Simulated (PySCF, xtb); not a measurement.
Constitutional and geometric isomers with formula C3H8Si. All species are isolated molecules in the gas phase. One relaxed conformer stands for each flexible species; it need not be the lowest. Strings in code marks are SMILES.

Quantity: electronic energy of isomers of C3H8Si relative to `C=C[SiH2]C` (C–C–Si–C torsion 120°), in kcal/mol.

Level 1: PBE-D3(BJ)/def2-TZVP // PBE0-D3(BJ)/def2-TZVP (PySCF)
Level 2: PBE0-D3(BJ)/def2-TZVP (PySCF)
Level 3: ωB97X-D3(BJ)/def2-TZVP // PBE0-D3(BJ)/def2-TZVP (PySCF)
Level 4: GFN2-xTB (xtb)

| species | level 1 | level 2 | level 3 | level 4 |
|---|---|---|---|---|
| `C=[SiH]CC` (C–Si–C–C torsion 0°) | 16.9 | 18.4 | 20.7 | 14.2 |
| `C=[Si](C)C` | 4.08 | 5.42 | 7.25 | 17.2 |
| `C[SiH]1CC1` | 4.39 | 3.98 | 6.48 | 10.9 |
